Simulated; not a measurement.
1s eigenvalue (eV) across the periodic table, neutral atoms in their NIST ground configurations, period by period with the f blocks last; some elements are not shown. All-electron calculation, scalar-relativistic Kohn-Sham, LDA (Slater exchange, Perdew-Wang correlation), spin-polarised, spherical densities, finite nucleus; open shells are filled with parallel spins first (spin-orbit coupling, left out, can overturn this in heavy ions); Fermi nuclear charge, rms radius of each element as measured or else 0.836 A^(1/3) + 0.57 fm. Program: a radial shooting solver on a logarithmic mesh with Libxc functionals.

He -15.518
Li -51.015  Be -104.95  B -178.64  C -270.61  N -381.07  O -511.10  F -659.26  Ne -825.80
Mg -1253.4  Al -1504.2  Si -1778.3  P -2075.7  S -2397.1  Cl -2742.0  Ar -3110.3
K -3511.4  Ca -3938.0  Sc -4385.1  Ti -4855.8  V -5350.7  Cr -5865.3  Mn -6413.5  Fe -6982.6  Co -7576.4  Ni -8194.9  Cu -8833.2  Zn -9507.1  Ga -10210  Ge -10941  As -11698  Se -12483  Br -13296  Kr -14135
Rb -15010  Sr -15913  Zr -17798  Nb -18781  Mo -19794  Tc -20839  Ru -21907  Rh -23008  Pd -24135  Ag -25298  Cd -26492  In -27719  Sn -28978  Sb -30269  Te -31591  I -32946  Xe -34333
Cs -35758  Ba -37217  Lu -63170  Hf -65209  Ta -67289  W -69411  Re -71576  Os -73785  Ir -76038  Pt -78333  Au -80677  Hg -83070  Tl -85513  Pb -88005  Bi -90546  Po -93138  At -95784  Rn -98477
Fr -101230  Ra -104040  Lr -153640  Rf -157530  Db -161510  Sg -165580  Bh -169740  Hs -174000
La -38708  Ce -40225  Pr -41770  Nd -43354  Pm -44973  Sm -46626  Eu -48315  Gd -50047  Tb -51803  Dy -53601  Ho -55437  Er -57310  Tm -59223  Yb -61173
Ac -106910  Th -109830  Pa -112800  U -115830  Np -118940  Pu -122080  Am -125310  Cm -128610  Bk -131960  Cf -135390  Es -138890  Fm -142460  Md -146100  No -149830

Run times: 105 timed runs behind this took 0.06 to 5.5 s of wall time each (median 0.3 s), on one thread (processor not recorded).
